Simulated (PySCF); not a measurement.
CH$_{4}$F$_{3}$GaO (SMILES CO.[F][Ga]([F])[F]), singlet, at a GFN2-xTB geometry (such geometries of metal compounds can be far from the true shape) (in this run its highest filled SCF level lies above zero, so its values depend strongly on the basis, on diffuse functions most of all), atoms displaced at random by about 0.08 Å a coordinate; PBE/STO-3G, gradient in PySCF.

The PySCF input:
```python
from pyscf import gto, scf, dft

mol = gto.M(
    atom='''
Ga    0.08295159    0.23956628    0.50156400
F     0.88703888    1.52045616    0.66387121
F     1.36344066   -1.21186302    0.26031788
F    -1.21314902   -0.39024719    1.15430972
C    -1.13062115   -0.27769031   -2.34308762
O    -0.32461184    0.58610527   -1.37541810
H    -1.91628377    0.50265036   -2.71435704
H    -1.51396176   -1.02850884   -1.88791161
H    -0.32190965   -0.49412637   -3.19581056
H     0.04696880    1.31065937   -1.80603092
''',
    basis='sto-3g',
    verbose=3,
)

mf = dft.RKS(mol)
mf.xc = 'pbe'
mf.kernel()
g = mf.nuc_grad_method()
g.grid_response = True
grad = g.kernel()
```

Task: What does PySCF print? Leave out banner, timings and long lists.

Result: 
```
converged SCF energy = -2310.83125235008
--------------- RKS gradients ---------------
         x                y                z
0 Ga    -0.0138817362     0.0437434870    -0.0451080099
1 F    -0.0298211010    -0.0327547640     0.0057769814
2 F     0.0249460929    -0.0260455939     0.0004996256
3 F     0.0102718775     0.0144966384     0.0070750745
4 C    -0.0989667494    -0.1966651542     0.1329857422
5 O     0.0646543869     0.1215456018    -0.0580231471
6 H    -0.0154338740     0.0363785969    -0.0010954347
7 H     0.0642081177     0.1376988694    -0.0836188824
8 H     0.0449248949     0.0047048344    -0.0292176291
9 H    -0.0509019092    -0.1031025159     0.0707256794
----------------------------------------------
```
